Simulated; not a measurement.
Values are calculated unless marked as measured or tabulated.
Polarisability of the astatine ion At+, [Hg] 6p4, at imaginary frequency. Level of theory: non-relativistic Kohn-Sham, LDA (Slater exchange, Perdew-Wang correlation), spin-polarised, spherical densities, point nucleus; open shells are filled with parallel spins first (spin-orbit coupling, left out, can overturn this in heavy ions); relativity is left out, which matters for an element this heavy (a radial shooting solver on a logarithmic mesh with Libxc functionals). Response by self-consistent Sternheimer equations with the Hartree and adiabatic LDA kernel.

w (hartree)  alpha1(iw) (bohr^3)
0.00266                    25.90
0.0143                     25.88
0.0360                     25.75
0.0697                     25.34
0.118                      24.37
0.186                      22.45
0.280                      19.34
0.413                      15.21
0.605                      10.81
0.892                      7.025
1.35                       4.253
2.12                       2.399
3.59                       1.181
6.94                      0.4416
17.5                      0.1046

Static values: alpha1 = 25.90 bohr^3 (3.838 angstrom^3; uncoupled 44.55). C6 = 264.4, triple-dipole C9 = 4865 atomic units. One-pole (London) frequency 4 C6 / (3 alpha1^2) = 0.526 hartree, against 0.516 for minus the highest occupied eigenvalue. The dipole shielding factor is 0.988, as the force sum rule N/Z = 0.988 demands.

The calculation behind this took 3.7 s on one thread (processor not recorded).
